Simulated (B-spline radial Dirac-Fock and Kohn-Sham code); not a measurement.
## Ionisation of each subshell: Bk⁹⁵⁺

System: berkelium as Bk⁹⁵⁺, configuration 1s2; nuclear rms radius 5.8153 fm (A = 247).

Model: Dirac-Fock ΔSCF + Breit + QED. Program: a radial atomic solver. Correlation and solid-state effects are left out. Energies are counted from the vacuum level.

All terms are in eV, carry their sign (relaxation lowers the binding energy) and add up to the binding energy; ⟨r⟩ is the mean radius of the orbital in the initial state.

| subshell | −ε (Koopmans) | relaxation | Breit | self-energy | vacuum polarisation | binding energy | ⟨r⟩ (bohr) |
| --- | --- | --- | --- | --- | --- | --- | --- |
| 1s | 147623.4 | -2.69 | -395.73 | -434.88 | 117.53 | 146907.6 | 0.013 |

For the deepest level, K (1s), the Breit terms make up -0.269 % of the binding energy, QED -0.216 % and orbital relaxation -0.002 %.

Going to the tabulated ground configuration of the next ion removes an electron from K (1s), computed at 146907.6 eV. NIST lists 146917 ± 5 eV as the ionisation energy of this species (theoretical), +9.38 eV from the computed value.
